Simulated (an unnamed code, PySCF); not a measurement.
Molecule: C₃H₈Si (charge 0, singlet). SMILES: C=CC[SiH3]
Structure (B3LYP-D3(BJ)/def2-TZVP (unnamed code) minimum search):
```
C
H 1 1.0931
H 1 1.0945 2 107.33
C 1 1.4949 2 110.89 3 -121.08
C 4 1.3283 1 125.48 2 -15.51
H 5 1.0820 4 121.50 1 -178.08
H 5 1.0843 6 116.91 4 179.94
H 4 1.0870 5 118.74 6 -0.32
Si 1 1.8918 2 108.30 3 116.01
H 9 1.4812 1 109.91 2 57.64
H 9 1.4830 10 108.83 1 -120.46
H 9 1.4840 10 109.10 11 -118.46
```
Charge 0, spin multiplicity 1.

PBE beside other levels, property by property. Valence correlation only, unless marked. Open shells are spin-unrestricted. Spin-orbit coupling is left out. No relativistic terms. Basis-set limits of correlation are two-point, X^-3; Hartree-Fock from the larger set. The bracket is a focal-point correction in the basis named. Rows marked 298 K are enthalpies with B3LYP-D3(BJ) harmonic zero-point and thermal terms from PySCF. Atomisation energies are electronic, to ground-state atoms; the column to compare with has the core term from cc-pwCVTZ added, other frozen-core levels have none. Vertical energies are electronic, to the SCF solution reached for that spin. Anions need diffuse functions, of which def2-TZVPD holds fewer than the aug- sets. The coupled-cluster column (unnamed code) is a level with limits of its own: (a) RI-MP2/CBS(aug-cc-pV(T+d)Z,aug-cc-pV(Q+d)Z)+[CCSD(T)-MP2]/aug-cc-pV(T+d)Z; (b) CCSD(T)/CBS(aug-cc-pV(T+d)Z,aug-cc-pV(Q+d)Z).

| property | r2SCAN/def2-TZVPD (unnamed code) | r2SCAN-D4/def2-TZVPD (unnamed code + dftd4) | CCSD(T)/aug-cc-pV(D+d)Z (unnamed code) | coupled cluster |
|---|---|---|---|---|
| vertical triplet-singlet gap (eV) | 4.03 | 4.03 | 4.49 | 4.51 (a) |
| deprotonation enthalpy (C-H bond), 298 K, to C=[C-]C[SiH3] + H+ (kcal/mol) | 396.9 | 396.8 | 394.8 | 397.5 (b) |
| vertical ionisation energy to the doublet (eV) | 9.15 | 9.16 | 9.45 | 9.62 (a) |
| deprotonation enthalpy (C-H bond), 298 K, to C=C[CH-][SiH3] + H+ (kcal/mol) | 367.9 | 367.8 | 371.6 | 371.4 (b) |
| atomisation energy (kcal/mol) | 1067.9 | 1069.2 | 1002.1 | 1071.7 (b) |

**Question.** What does PBE/def2-TZVPD (unnamed code) give for each property, and on which side of coupled cluster does it fall?

**Answer.** 
- vertical triplet-singlet gap: PBE lies 0.24 eV below coupled cluster; PBE gives 4.27 eV.
- deprotonation enthalpy (C-H bond), 298 K, to C=[C-]C[SiH3] + H+: PBE lies 4.6 kcal/mol below coupled cluster; PBE gives 392.9 kcal/mol.
- vertical ionisation energy to the doublet: PBE lies 0.44 eV below coupled cluster; PBE gives 9.18 eV.
- deprotonation enthalpy (C-H bond), 298 K, to C=C[CH-][SiH3] + H+: PBE lies 6.6 kcal/mol below coupled cluster; PBE gives 364.8 kcal/mol.
- atomisation energy: PBE lies 3.3 kcal/mol above coupled cluster; PBE gives 1075.0 kcal/mol.
